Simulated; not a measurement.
Molecule: AlN, charge 0, multiplicity 3. 
Geometry from a B3LYP-D3(BJ)/def2-TZVP optimisation:
```
Al
N 1 1.7925
```
Charge 0, spin multiplicity 3.

Parts of the frozen-core correlation energy in STO-3G (hartree). Frozen orbitals: 6; correlated occupied orbitals by spin: 5 and 3; virtual: 3 and 5.

The reference is the lowest unrestricted Hartree-Fock determinant found in STO-3G, and it is stable. It has one unpaired electron in each of the two π orbitals, so the values below belong to the ³Σ⁻ state, not to the ³Π ground state of AlN.

| term | value |
|---|---|
| reference (HF) | -292.66340 |
| MP2 opposite-spin | -0.02713 |
| MP2 same-spin | -0.00253 |
| CCSD correlation | -0.04701 |
| (T) | -0.00085 |
| T1 diagnostic | 0.013 |
| largest doubles amplitude | 0.075 |
| <S^2> of the reference | 2.011 |
